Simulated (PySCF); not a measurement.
Input for PySCF:
```python
from pyscf import gto, scf, solvent

mol = gto.Mole()
mol.atom = '''
    C    -0.040461    0.726125   -0.440623
    O     0.132139    0.009983    0.799334
    C    -0.003928   -0.734496   -0.428420
    H     0.847631    1.277548   -0.733145
    H    -0.976313    1.257962   -0.567089
    H    -0.911969   -1.314489   -0.545597
    H     0.910742   -1.245641   -0.712065
    H    -0.660867   -0.005022    1.377479
'''
mol.basis = 'cc-pvdz'
mol.charge = 1
mol.spin = 0
mol.verbose = 4
mol.build()

mf = scf.RHF(mol)
mf = mf.PCM()
mf.with_solvent.method = 'IEF-PCM'
mf.with_solvent.eps = 8.93
mf.kernel()
```

Problem. Give the Mulliken (on the basis functions themselves) charges in atom order at the level HF/cc-pVDZ, IEF-PCM(dichloromethane) run with PySCF.

Solution. C1 0.14, O2 -0.17, C3 0.14, H4 0.15, H5 0.15, H6 0.15, H7 0.15, H8 0.30

Problem. What HOMO energy does HF/cc-pVDZ, IEF-PCM(dichloromethane) give?

Solution. -15.38 eV

Problem. What total energy does HF/cc-pVDZ, IEF-PCM(dichloromethane) give?

Solution. -306.573266 Ry
